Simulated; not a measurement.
Results of a calculation; reference values are marked as such.
Species: Xe4+. Configuration: [Kr] 4d10 5s1 5p2 6s1 (not the ground configuration). Level of theory: scalar-relativistic Kohn-Sham, PW91, spin-polarised, spherical densities, finite nucleus; open shells are filled with parallel spins first (spin-orbit coupling, left out, can overturn this in heavy ions); Fermi nuclear charge, rms radius 4.7859 fm (a radial shooting solver on a logarithmic mesh with Libxc functionals).

X-ray form factor f0, the Fourier transform of the density (f0(0) = 50):

| sin(theta)/lambda (1/angstrom) | f0 (electrons) |
|---|---|
| 0.05 | 49.302 |
| 0.1 | 47.496 |
| 0.15 | 45.144 |
| 0.2 | 42.638 |
| 0.25 | 40.114 |
| 0.3 | 37.614 |
| 0.4 | 32.882 |
| 0.5 | 28.783 |
| 0.6 | 25.406 |
| 0.8 | 20.589 |
| 1 | 17.579 |
| 1.25 | 14.866 |
| 1.5 | 12.464 |
| 2 | 8.533 |

Timing: the calculation behind this took 0.35 s (wall time) on one thread (processor not recorded).
